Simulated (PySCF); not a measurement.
C₂H₆B, SMILES C[B]C (connectivity only; charge and spin as stated), charge +1, multiplicity 1. Heavy atoms are numbered as in [CH3:1][B:2][CH3:3]. Hydrogens are named by the atom that carries them.

Geometry: r2SCAN-D4/def2-TZVP. The spin state was assumed, not searched. The isomer is the one that the SMILES or the coordinates give; other isomers of the formula were not compared.

Method: r2SCAN/def2-TZVPD run with PySCF.

Mulliken values depend strongly on the basis, most of all with diffuse functions as here. ESP charges are fitted to the potential on shells at 1.4 to 2.0 van der Waals radii. Atomic charges (e), one atom of each kind:

```csv
atom,IAO,ESP fit,meta-Löwdin,Mulliken
C1 (CH3),-0.64,[?],-0.49,-0.20
B2,0.73,[?],0.63,-0.20
H on C1,0.26,[?],0.23,0.27
```

Question: Complete the blanks. (An estimate is asked for; the answer gives what the named calculation found.)

Answer: 
- C1 (CH3), ESP fit: -0.76
- B2, ESP fit: 0.77
- H on C1, ESP fit: 0.29
